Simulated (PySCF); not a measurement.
The PySCF input:
```python
from pyscf import gto, scf, dft

mol = gto.Mole()
mol.atom = '''
    C    -2.18787679    0.26706383   -0.25974285
    C    -1.26999455   -0.15504156    0.88032366
    C     0.18675520    0.28796396    0.68044999
    C     0.80188931   -0.40181029   -0.51878343
    O     2.24111162   -0.06689488   -0.68098663
    H    -3.21798078    0.05282909    0.00768429
    H    -1.96896769   -0.27138762   -1.17796207
    H    -2.10845294    1.33498909   -0.44705716
    H    -1.62725502    0.29397426    1.80683373
    H    -1.30668848   -1.23782224    1.00371321
    H     0.20664042    1.37185562    0.54589333
    H     0.75000984    0.03584299    1.58243429
    H     0.32671574   -0.10169371   -1.45264200
    H     0.76027557   -1.48806855   -0.42660587
    H     2.33788172    0.90208964   -0.80926375
    H     2.73428955   -0.34650516    0.12138078
'''
mol.basis = '6-31g'
mol.charge = 1
mol.verbose = 4
mol.build()

mf = dft.RKS(mol)
mf.xc = 'm062x'
mf.kernel()
```

Q: Give the HOMO energy at the level M062X/6-31G run with PySCF.

A: -14.80 eV

Q: Estimate the Mulliken (on the basis functions themselves) charges in atom order that M062X/6-31G returns for this input.

A: C1 -0.46, C2 -0.30, C3 -0.35, C4 -0.15, O5 -0.59, H6 0.21, H7 0.15, H8 0.17, H9 0.21, H10 0.18, H11 0.19, H12 0.19, H13 0.27, H14 0.27, H15 0.51, H16 0.51

Q: Estimate the nuclear repulsion energy that M062X/6-31G returns for this input.

A: 197.1090 Eh

Q: Estimate the number of basis functions that M062X/6-31G returns for this input.

A: 67

Q: Estimate the HOMO-LUMO gap that M062X/6-31G returns for this input.

A: 10.20 eV

Q: Roughly what does it cost on one core?

A: around 12 core-seconds (rough).
